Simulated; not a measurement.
Results of a calculation; reference values are marked as such.
Bk83+, configuration [Ne] 3s2 3p2.

Level of theory: scalar-relativistic Kohn-Sham, PBE, spin-unpolarised, spherical densities, point nucleus (a radial shooting solver on a logarithmic mesh with Libxc functionals).

Energy parts (eV):
part                       energy
total                  -610282.76
kinetic                 782391.27
electron-nucleus      -1429373.07
Hartree                  42804.15
exchange-correlation     -6105.11

Orbitals (lengths in bohr, moments of r in powers of bohr; r(90%) holds 90 % of the orbital's charge):
orbital  occ.  eigenvalue (eV)  r(90%)       <r^4>
1s          2        -140634.0  0.0234   1.456e-07
2s          2        -33183.59  0.0817  0.00001853
2p          6        -28482.36  0.0806  0.00001754
3s          2        -13354.99   0.187   0.0005150
3p          2        -12006.82   0.194   0.0005885

The highest occupied level is 3p at -12006.8 eV. The density falls to 0.001 e/bohr^3 at r = 0.41 bohr. For comparison, the ionisation energy in NIST's Atomic Spectra Database is 13090 eV (theoretical). In exact Kohn-Sham theory the highest level is minus the ionisation energy, but local and semilocal functionals leave it too shallow, through self-interaction and a potential that decays too fast; potentials with the right tail come closer. Summed over all electrons, <r^2> = 0.1015 bohr^2, which gives a Langevin (diamagnetic) susceptibility term of -0.0804 x 10^-6 cm^3/mol.

Beside tabulated values, note that spin-unpolarised runs miss the spin-polarisation part of the exchange energy of open shells, and scalar-relativistic runs lack spin-orbit coupling.

Time and hardware: the run behind this took 0.06 s on one thread (processor not recorded).
